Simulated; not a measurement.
A nudged elastic band was laid between two geometries of Cl3FSi + H4Si (10 atoms, charge 0, multiplicity 1).

The calculation used RKS B3LYP-D4/cc-pVDZ.

```yaml
movable_images: 7
climbing_image: yes
spring: 5.0 eV/Å²
optimiser: quadratic models (default)
start_path: through a guess of the saddle point
force_threshold: 0.03 eV/Å
iteration_limit: 60
end_points: relaxed
```

Image 0:

```xyz
10
Properties=species:S:1:pos:R:3
Si 0.738 -0.074 -0.330
F 0.924 0.120 1.276
Cl 2.585 0.072 -1.211
Cl -0.504 1.408 -1.018
Cl -0.080 -1.924 -0.668
Si -3.154 0.080 1.456
H -3.245 -0.527 0.094
H -4.080 -0.640 2.384
H -3.540 1.522 1.387
H -1.755 -0.036 1.962
```

Image 8:

```xyz
10
Properties=species:S:1:pos:R:3
Si -0.584 -0.046 -0.480
F -0.400 -0.333 2.634
Cl 0.919 1.385 -0.321
Cl -1.026 -0.284 -2.506
Cl 0.267 -1.897 0.123
Si -2.522 0.487 0.758
H -3.514 0.994 -0.240
H -3.030 -0.766 1.385
H -2.206 1.541 1.759
H -0.016 -1.081 2.220
```

Q: What changes between the two ends?

A: Bonds broken: Si1–F2, Si6–H10. Bonds formed: Si1–Si6, F2–H10. Cl3FSi + H4Si becomes Cl3H3Si2 + FH.

Q: What energy profile does the band end with?

A: The forces met the threshold. The highest image is number 4 of 0 to 8, 65.9 kcal/mol above the first end and 42.8 kcal/mol above the last; the last end lies 23.0 kcal/mol above the first. Neighbouring images differ by up to 2.0 eV, so the band resolves the path poorly. A vibrational analysis at the climbing image gives one clearly imaginary mode, 1128i cm⁻¹: a first-order saddle point. The orbitals stay closed-shell, which can raise the energy where a bond breaks towards radicals; this wasn't checked here.

```json
{"image": "0", "path coordinate (Å)": "0.00", "energy (kcal/mol)": "0.0", "Si1–F2 (Å)": "1.63", "Si6–H10 (Å)": "1.49", "Si1–Si6 (Å)": "4.29"}
{"image": "1", "path coordinate (Å)": "1.31", "energy (kcal/mol)": "0.3", "Si1–F2 (Å)": "1.63", "Si6–H10 (Å)": "1.49", "Si1–Si6 (Å)": "4.48"}
{"image": "2", "path coordinate (Å)": "2.62", "energy (kcal/mol)": "1.7", "Si1–F2 (Å)": "1.63", "Si6–H10 (Å)": "1.49", "Si1–Si6 (Å)": "4.27"}
{"image": "3", "path coordinate (Å)": "3.93", "energy (kcal/mol)": "20.5", "Si1–F2 (Å)": "1.65", "Si6–H10 (Å)": "1.48", "Si1–Si6 (Å)": "3.54"}
{"image": "4", "path coordinate (Å)": "5.24", "energy (kcal/mol)": "65.9", "Si1–F2 (Å)": "1.93", "Si6–H10 (Å)": "1.80", "Si1–Si6 (Å)": "2.68"}
{"image": "5", "path coordinate (Å)": "6.49", "energy (kcal/mol)": "31.6", "Si1–F2 (Å)": "2.67", "Si6–H10 (Å)": "2.39", "Si1–Si6 (Å)": "2.37"}
{"image": "6", "path coordinate (Å)": "7.74", "energy (kcal/mol)": "26.4", "Si1–F2 (Å)": "3.07", "Si6–H10 (Å)": "3.28", "Si1–Si6 (Å)": "2.35"}
{"image": "7", "path coordinate (Å)": "9.00", "energy (kcal/mol)": "24.2", "Si1–F2 (Å)": "3.09", "Si6–H10 (Å)": "3.40", "Si1–Si6 (Å)": "2.36"}
{"image": "8", "path coordinate (Å)": "10.25", "energy (kcal/mol)": "23.0", "Si1–F2 (Å)": "3.13", "Si6–H10 (Å)": "3.30", "Si1–Si6 (Å)": "2.36"}
```

Q: What is the geometry of the highest image?

A: 
```xyz
10
Properties=species:S:1:pos:R:3
Si -0.204 -0.175 -0.088
F 0.125 -0.946 1.646
Cl 1.417 1.093 0.163
Cl -1.200 0.831 -1.693
Cl 0.137 -2.015 -0.980
Si -2.547 0.323 1.114
H -3.435 -0.391 0.162
H -2.876 -0.071 2.525
H -2.561 1.802 0.978
H -0.969 -0.451 1.505
```

The run took 11 min on 4 threads of Arm Neoverse V1 (shared host), peak memory 0.4 GiB.
